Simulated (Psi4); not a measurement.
C$_{2}$H$_{5}$Si, doublet, at a GFN2-xTB geometry, atoms displaced at random by about 0.1 Å a coordinate.

Input for Psi4:
```
memory 2 GB

molecule mol {
0 2
C     1.637966    0.017890   -0.393940
Si   -0.122771   -0.364952    0.543055
C    -1.506735    0.330150   -0.361758
H     2.425613   -0.632163    0.146660
H     1.896892    1.302103   -0.352955
H    -1.364905    1.090709   -0.915835
H    -1.797823   -0.599518   -1.094811
H    -2.396421    0.632023    0.098585
}

set {
  basis 3-21g
  reference uks
}

optimize('pbe0')
print_variables()
```

**Question.** Estimate the total energy at the end of the optimisation that Psi4 with PBE0/3-21G returns for this input.

**Answer.** -366.4388 Eh

**Question.** What is the computed nuclear repulsion energy (PBE0/3-21G)?

**Answer.** 90.0618 Eh

**Question.** Predict the number of basis functions from PBE0/3-21G.

**Answer.** 41

**Question.** What <S^2> does PBE0/3-21G give?

**Answer.** 0.782

These values belong to the state on which the SCF converged, which isn't shown to be the lowest.

**Question.** Roughly what does it cost on one core?

**Answer.** very roughly 3 core-minutes.
